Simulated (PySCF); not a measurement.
# Static response to an electric field

Species: C3H9FO2Si2.
Cartesian coordinates in Å at the GFN2-xTB level; atoms count from 1:
```
atom  x, y, z in Å
F1    -3.5550   -0.9458    0.2613
C2    -3.7173    0.3848    0.0872
C3    -2.6948    1.2096   -0.0803
O4    -1.4031    0.9076   -0.1055
Si5   -0.6796   -0.5473    0.0487
O6     0.8379   -0.0251   -0.0869
C7     1.9928   -0.8280   -0.0089
Si8    3.4544    0.3929   -0.0176
H9    -4.7515    0.6826    0.1025
H10   -2.8987    2.2650   -0.2142
H11   -1.0506   -1.4485   -1.0400
H12   -0.9310   -1.1429    1.3590
H13    2.0074   -1.5227   -0.8542
H14    1.9531   -1.4423    0.8957
H15    3.3932    1.1717   -1.2522
H16    4.7059   -0.3681    0.0487
H17    3.3298    1.2685    1.1459
```

Level: B3LYP/def2-SVPD (PySCF), static field, nuclei fixed, core orbitals frozen in the response. The polarisability tensor in these axes (au):

```
x   122.92   1.91  -1.21
y     1.91  90.09  -1.19
z    -1.21  -1.19  78.51
```

Give the principal values, the mean and the anisotropy Δα = √{½[(α1 − α2)² + (α2 − α3)² + (α1 − α3)²]}.

Principal values 78.37, 90.09 and 123.07 au; mean 97.17 au = 14.40 Å³ = 16.02 × 10⁻⁴⁰ C²·m²/J; Δα = 40.14 au (41 % of the mean).

What is the dipole moment, and where does it point?

(-0.15, -0.20, 0.02) D, 0.25 D in size, pointing from the negative to the positive side. Measured along this direction, the outermost atoms are H15 and H17 at the negative end and F1 at the positive end.

What depolarisation ratio follows for Rayleigh scattering of linearly polarised light, taking the static tensor?

ρ = 3Δα²/(45ᾱ² + 4Δα²) = 4834.1/(424933 + 6445.4) = 0.0112.

Find the Langevin capture rate constant for H3O+ (19.018 u) meeting this molecule (152.013 u), k = 2.342 × 10⁻⁹ cm³/s × √(α in Å³ / reduced mass in u).

The reduced mass is 16.90 u, so k = 2.16 × 10⁻⁹ cm³/s.

Sum over states: ᾱ = Σ f/ω², ω in Eh. What share falls to these 8 lowest TDDFT singlets (eV, f)? 5.75, 0.0065; 6.15, 0.0107; 6.66, 0.0040; 6.88, 0.0008; 6.92, 0.0153; 7.01, 0.0011; 7.09, 0.1630; 7.11, 0.1678.

They add up to 5.55 au, 5.7 % of the 97.17 au; the largest single term is 2.46 au, from the state at 7.11 eV. Terms in order: 0.15, 0.21, 0.07, 0.01, 0.24, 0.02, 2.40, 2.46 au. Higher excitations give the rest. The strengths listed sum to 0.369.

Isolated species at its GFN2-xTB geometry (one conformer only).

Timing: the TDDFT B3LYP/def2-SVPD run behind this (17 atoms in its input) took 2.2 min (wall time) on one thread of Intel Xeon at 2.5 GHz, with a peak memory of 0.98 GiB. The host was shared, so the time is rough.
